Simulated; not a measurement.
Reaction (substitution at a C–O bond): `CC1=CC(C(F)(F)F)=[O+][Ti-]([OH])([Cl])([Cl])[O]1` + `[CH3][In]([CH3])[OH]` → `CC1=CC(C(F)(F)F)=[O+][In-]([CH3])([CH3])[O]1` + `[OH][Ti]([OH])([Cl])[Cl]`

Program: an electronic-structure code. Geometries: PBE0-D4/def2-TZVP. ΔE: electronic, gas phase. CBS: MP2 limit from def2 TZ/QZ plus the TZ coupled-cluster correction, frozen cores. Functionals use def2-TZVPP. B3LYP here is the variant with VWN-RPA as its local correlation; programs differ in this. HSE06 is defined as in plane-wave codes. Elements past krypton have def2 core potentials. For In, Ti outer-core shells are correlated without core-valence functions, which leaves a few kJ/mol of doubt a bond. Scalar relativity is left out up to krypton. Each species was taken in one conformer, which may not be the lowest.

```
             level  ΔE (kJ/mol)  difference from CCSD(T)/CBS
       LDA (SPW92)        -70.6                          6.4
            PBE-D4        -74.9                          2.1
         revPBE-D4        -72.3                          4.7
           BLYP-D4        -73.4                          3.6
         r2SCAN-D4        -79.8                         -2.8
            B97M-V        -77.5                         -0.5
           PBE0-D4        -82.3                         -5.3
          B3LYP-D4        -80.9                         -3.9
        r2SCANh-D4        -82.2                         -5.2
        r2SCAN0-D4        -84.9                         -7.9
          HSE06-D4        -82.2                         -5.2
          BHLYP-D4        -87.1                        -10.1
      CAM-B3LYP-D4        -85.8                         -8.8
           ωB97X-V        -89.1                        -12.1
            B2PLYP        -83.1                         -6.1
          PBE-QIDH        -85.2                         -8.2
            revPBE        -81.3                         -4.3
              BLYP        -79.1                         -2.1
            r2SCAN        -80.7                         -3.7
              PBE0        -84.7                         -7.7
             B3LYP        -84.9                         -7.9
           r2SCAN0        -86.0                         -9.0
             HSE06        -84.4                         -7.4
             BHLYP        -89.6                        -12.6
         CAM-B3LYP        -88.2                        -11.2
           LC-ωPBE        -93.2                        -16.2
RPA@PBE/def2-TZVPP        -81.3                         -4.3
       HF/def2-SVP       -111.6                        -34.6
      MP2/def2-SVP        -98.6                        -21.6
     CCSD/def2-SVP        -96.0                        -19.0
  CCSD(T)/def2-SVP        -90.4                        -13.4
     HF/def2-TZVPP        -96.6                        -19.6
    MP2/def2-TZVPP        -86.4                         -9.4
SCS-MP2/def2-TZVPP        -88.0                        -11.0
   CCSD/def2-TZVPP        -84.7                         -7.7
CCSD(T)/def2-TZVPP        -79.6                         -2.6
     HF/def2-QZVPP        -96.0                        -19.0
    MP2/def2-QZVPP        -84.7                         -7.7
     MP2/CBS(def2)        -83.8                         -6.8
    CCSD/CBS(def2)        -82.1                         -5.1
       CCSD(T)/CBS        -77.0                            0
```

Largest T1 diagnostic among the species: 0.024, so the coupled-cluster value is less sure than usual.

From r2SCAN to r2SCAN0 (25 % exact exchange), in def2-TZVPP and without D4, ΔE moves by −5.3 kJ/mol. At CCSD(T), def2-SVP lies −13.4 kJ/mol from the extrapolated value and def2-TZVPP −2.6 kJ/mol.

CCSD(T)/CBS has its own doubt, a few kJ/mol and more with outer-core shells, so smaller differences from it don't rank the levels.

Wall-clock times of runs on species here (7 to 23 atoms): revPBE-D4/def2-TZVPP single point (4 runs), 1.2 to 2.9 s each on 4 to 11 threads, plus one NVIDIA H100 GPU for 2 of the runs; BHLYP-D4/def2-TZVPP single point (4 runs), 2.2 to 4.8 s each on 4 to 11 threads, plus one NVIDIA H100 GPU for 2 of the runs; r2SCANh-D4/def2-TZVPP single point (4 runs), 2.5 to 8 s each on 4 to 11 threads, plus one NVIDIA H100 GPU for 2 of the runs; B3LYP-D4/def2-TZVPP single point (4 runs), 3 to 7 s each on 4 to 11 threads, plus one NVIDIA H100 GPU for 2 of the runs; CCSD(T)/def2-SVP single point (4 runs), 3.9 to 8 s each on 4 to 11 threads, plus one NVIDIA H100 GPU for 2 of the runs; PBE0-D4/def2-TZVP vibrational analysis (2 runs), 97 s to 2.2 min each on 4 threads. They ran on AMD EPYC 7R13 or Arm Neoverse V1 (where recorded). Some hosts were shared with other jobs. The program was a development build.
